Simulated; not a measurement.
Reactions of C₂H₅BS, SMILES `BSC=C`.

Program: an electronic-structure code. Geometries: PBE0-D4/def2-TZVP. ΔE: electronic, gas phase. CCSD(T)/CBS adds triple-zeta CCSD(T) − MP2 to the extrapolated MP2 energy (def2 sets, frozen cores). This one scheme is used for every species, atoms too. Functionals use def2-TZVPP. Open shells (•) are unrestricted, without spin–orbit coupling. Spin–orbit coupling would lower the free atoms: a little for B, C, S. Elements past krypton have def2 core potentials. For Br, Ge, In outer-core shells are correlated without core-valence functions, so the limit isn't a true one: a few kJ/mol of doubt a bond, and 10 to 20 or more in all where bonds break to atoms. Scalar relativity is left out up to krypton. Each species was taken in one conformer, which may not be the lowest.

| reaction | CCSD(T)/CBS(def2) (kJ/mol) |
| --- | --- |
| `BSC=C` + `O[CH2][GeH3]` → `BO[CH2][GeH3]` + `C=CS` | -42 |
| `BSC=C` + `C[SiH2]O` → `BO[SiH2]C` + `C=CS` | ? |
| `BSC=C` + `CCCO` → `C=COCCC` + `BS` | ? |
| `BSC=C` + `CB(N)N` → `BNB(C)N` + `C=CS` | -24 |
| `BSC=C` + `[SiH3][SiH2]N[SiH2]Cl` → `BN([SiH2][SiH3])[SiH2]Cl` + `C=CS` | -14 |
| `BSC=C` + `CC(Cl)Br` → `BCC(Cl)Br` + `C=CS` | 108 |
| `BSC=C` → B• + 2 C• + 5 H• + S• | 3415 |
| `BSC=C` → `CB1CS1` | -64 |
| `BSC=C` + `[F][InH2]` → `[BH2][InH][F]` + `C=CS` | 115 |
| `BSC=C` + dimethylamine → `C=CN(C)C` + `BS` | ? |

Problem. Fill in the missing values. (Estimate.)

Solution. The calculation gave: `BSC=C` + `C[SiH2]O` → `BO[SiH2]C` + `C=CS`: -32.1 kJ/mol; `BSC=C` + `CCCO` → `C=COCCC` + `BS`: +9.6 kJ/mol; `BSC=C` + dimethylamine → `C=CN(C)C` + `BS`: -11.4 kJ/mol.

Largest T1 diagnostic: 0.016, for `[F][InH2]`.

Wall times of runs on species here (4 to 16 atoms): PBE0-D4/def2-TZVPP single point (20 runs), 0.55 to 8 s each on 2 to 4 threads, plus one NVIDIA H100 GPU for 2 of the runs; PBE0-D4/def2-TZVP vibrational analysis (16 runs), 8 s to 6.3 min each on 2 to 4 threads. They ran on various AMD EPYC, Arm Neoverse and Intel Xeon processors (where recorded). Some hosts and some GPUs were shared, and the program was a development build.
